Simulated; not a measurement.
Input (B3LYP-D3(BJ)/def2-TZVP):

Input:
```yaml
crystal:
  periodic: [false, false, false]
  atoms:
    - {symbol: Sn, position_ang: [0.17748469, 0.22096935, 0.09166968]}
    - {symbol: O, position_ang: [1.77174895, -0.66870954, -0.46042128]}
    - {symbol: F, position_ang: [-0.83965238, -0.64307679, 1.96516087]}
    - {symbol: F, position_ang: [-1.10821213, 1.10073255, -1.60221857]}
basis:
  gaussian:
    orbitals: def2-TZVP
hamiltonian:
  xc: b3lyp
  dispersion: d3bj
total_charge: -1
magnetization: {spin_polarized: true, initial_magnetization: 1}
relax: {f_tol: 0.002, max_steps: 150}
```

End of the output:

```
integrals: 0.05 GiB planned
895 factors; their error is unknown
mean field: 0.67 GiB planned
mean field -13320.68812198 eV, -489.5262593961 hartree, gradient 2.4e-5 eV, S^2 0.762035; 0 other end points of the search recorded, 0 dependent functions left out
the calculation of the forces begins
reference -13320.68836252 eV, -489.5262682359 hartree; 25, 24 occupied and 118, 119 virtual orbitals, 895 factors
relax step   6: F+E_penalty+E_count = -13320.79267223 eV  Δ(F+E_penalty+E_count) = -8.508e-4 eV  max|allowed force component| = 1.684e-2 eV/Å  Δτ_max = 0.0074 Å  (48 SCF iters, accepted)
these checks for a lower state are left out or cut short: starts, cluster_reference, orbital_swaps, neighbouring_geometries, increment
integrals: 0.05 GiB planned
895 factors; their error is unknown
mean field: 0.68 GiB planned
mean field -13320.68812919 eV, -489.5262596609 hartree, gradient 1.7e-5 eV, S^2 0.762050; 0 other end points of the search recorded, 0 dependent functions left out
the calculation of the forces begins
reference -13320.68836973 eV, -489.5262685008 hartree; 25, 24 occupied and 118, 119 virtual orbitals, 895 factors
relax step   7: F+E_penalty+E_count = -13320.79266557 eV  Δ(F+E_penalty+E_count) = +6.664e-6 eV  max|allowed force component| = 1.908e-2 eV/Å  Δτ_max = 0.0018 Å  (48 SCF iters, rejected (line search))
these checks for a lower state are left out or cut short: starts, cluster_reference, orbital_swaps, neighbouring_geometries, increment
integrals: 0.05 GiB planned
895 factors; their error is unknown
mean field: 0.68 GiB planned
mean field -13320.68813132 eV, -489.5262597392 hartree, gradient 2.7e-5 eV, S^2 0.762037; 0 other end points of the search recorded, 0 dependent functions left out
the calculation of the forces begins
reference -13320.68837185 eV, -489.5262685788 hartree; 25, 24 occupied and 118, 119 virtual orbitals, 895 factors
relax step   8: F+E_penalty+E_count = -13320.79269101 eV  Δ(F+E_penalty+E_count) = -1.878e-5 eV  max|allowed force component| = 5.268e-3 eV/Å  Δτ_max = 0.0009 Å  (36 SCF iters, accepted)
these checks for a lower state are left out or cut short: starts, cluster_reference, orbital_swaps, neighbouring_geometries, increment
integrals: 0.05 GiB planned
895 factors; their error is unknown
mean field: 0.68 GiB planned
mean field evaluation 96: about -13320.6881 eV, gradient 7.3e-5 eV
mean field -13320.68813042 eV, -489.5262597062 hartree, gradient 3.7e-5 eV, S^2 0.762031; 0 other end points of the search recorded, 0 dependent functions left out
the calculation of the forces begins
reference -13320.68837094 eV, -489.5262685453 hartree; 25, 24 occupied and 118, 119 virtual orbitals, 895 factors
relax step   9: F+E_penalty+E_count = -13320.79270086 eV  Δ(F+E_penalty+E_count) = -9.850e-6 eV  max|allowed force component| = 1.079e-3 eV/Å  Δτ_max = 0.0016 Å  (34 SCF iters, accepted)
integrals: 0.05 GiB planned
895 factors; their error is unknown
mean field: 0.68 GiB planned
mean field evaluation 128: about -13320.6518 eV, gradient 2.8e0 eV
mean field -13320.68813042 eV, -489.5262597062 hartree, gradient 3.7e-5 eV, S^2 0.762031; 5 other end points of the search recorded, 0 dependent functions left out
the calculation of the forces begins
reference -13320.68837094 eV, -489.5262685453 hartree; 25, 24 occupied and 118, 119 virtual orbitals, 895 factors
Total energy: -13320.79294139 eV, -489.5301114382 hartree
Atom 0 at     0.323553     0.491274     0.213145 Å, force     0.000258     0.000203     0.000070 eV/Å
Atom 1 at     1.659817    -0.732970    -0.484785 Å, force     0.001079    -0.000412    -0.000280 eV/Å
Atom 2 at    -0.892060    -0.520516     1.455968 Å, force    -0.000683     0.000180    -0.000052 eV/Å
Atom 3 at    -1.089941     0.772127    -1.190138 Å, force    -0.000655     0.000030     0.000263 eV/Å
Dipole moment:     0.061583     0.581390     0.279388 e Å
```
